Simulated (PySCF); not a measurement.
Structure problem from calculated spectra and properties.

Formula: C2H8N2SSi3.

- Polarisability: 134.6 au [wB97X-D/def2-SVPD]
- UV, strongest line: among the 8 lowest singlet transitions: S2 at 5.27 eV (235 nm, f = 0.051) [TDDFT wB97X-D/def2-SVPD]
- NMR, other nuclei: isotropic shieldings of nuclei other than C and H, by class: -101 (1 N), 243 (1 N), 342 (1 Si), 395 (1 Si), 453 (1 Si), 552 (1 S) ppm [GIAO PBE0/pcSseg-1]
- Rotational structure: rotational constants A, B, C: 1.639, 0.639, 0.516 GHz [GFN2-xTB]
- Dipole: 2.08 D [wB97X-D/def2-SVPD]
- 13C NMR: chemical shifts (computed TMS as zero) by class: 122.7 (1 C), 8.1 (1 C) ppm [GIAO PBE0/pcSseg-1]
- UV, first state: lowest singlet excitation: 4.75 eV (261 nm, f = 0.003) [TDDFT wB97X-D/def2-SVPD]
- Triplet: lowest triplet excitation (Tamm–Dancoff): 4.48 eV [TDA wB97X-D/def2-SVPD]
- 1H NMR: chemical shifts (computed TMS as zero) by class: 6.66 (1 H), 5.19 (1 H), 4.62 (1 H), 4.34 (1 H), 2.63 (1 H), 1.97 (1 H), 0.74 (2 H) ppm [GIAO PBE0/pcSseg-1]

Electronic properties: PySCF, gas phase, density fitting. Levels stand in brackets. One conformer (not necessarily the lowest) at the GFN2-xTB geometry, without solvent, vibrations or thermal averaging. Each NMR value is the plain mean over a class of atoms that symmetry, rotation or inversion makes alike.

Q: Give a SMILES that accounts for the data.

A: Numbering: `[N:1]#[C:2][SiH2:3][Si@@H:4]1[CH2:5][S:6][Si@@H:7]1[NH2:8]`. Its formula, C2H8N2SSi3, gives 3 degrees of unsaturation: 1 ring and 2 π bonds in the structure found. 2 carbons fall into 2 classes; from least to most shielded: cyano carbon [C2] (122.7 ppm), ring sp3 carbon bound to sulfur [C5] (8.1 ppm). Hydrogen classes from least to most shielded: 1 H on an SiH silicon, Si7 (6.66 ppm), 1 H on an SiH silicon, Si4 (5.19 ppm), 1 H on an SiH2 silicon, Si3 (4.62 ppm), 1 H on an SiH2 silicon, Si3 (4.34 ppm), 1 H on an sp3 carbon bound to sulfur, C5 (2.63 ppm), 1 H on an sp3 carbon bound to sulfur, C5 (1.97 ppm), 2 H on a silicon-bound nitrogen, N8 (0.74 ppm). The other shieldings belong to: -101 ppm, cyano nitrogen [N1]; 243 ppm, silicon-bound nitrogen [N8]; 342 ppm, SiH silicon [Si7]; 395 ppm, SiH silicon [Si4]; 453 ppm, SiH2 silicon [Si3]; 552 ppm, sulfur bonded to C and Si [S6]. The optimised geometry has point group C1 and is an asymmetric top. Structure: `N#C[SiH2][Si@@H]1CS[Si@@H]1N`. The assignments are read from this structure; whether some other isomer fits the data as well wasn't checked. The mirror image fits equally.

The values belong to the conformer `[N:1]#[C:2][SiH2:3][Si@@H:4]1[CH2:5][S:6][Si@@H:7]1[NH2:8]`: C2–Si3–Si4–C5 156°, H–N8–Si7–S6 39°, H–N8–Si7–S6 179°.

Wall time of the runs with 16 atoms in the input: TDDFT wB97X-D/def2-SVPD, 88 s on one thread of Intel Xeon at 2.7 GHz; PBE0/pcSseg-1 NMR shielding, 98 s on one thread of Intel Xeon at 2.5 GHz. This isn't a like-for-like benchmark. The hosts were shared with other jobs, which can slow a run.
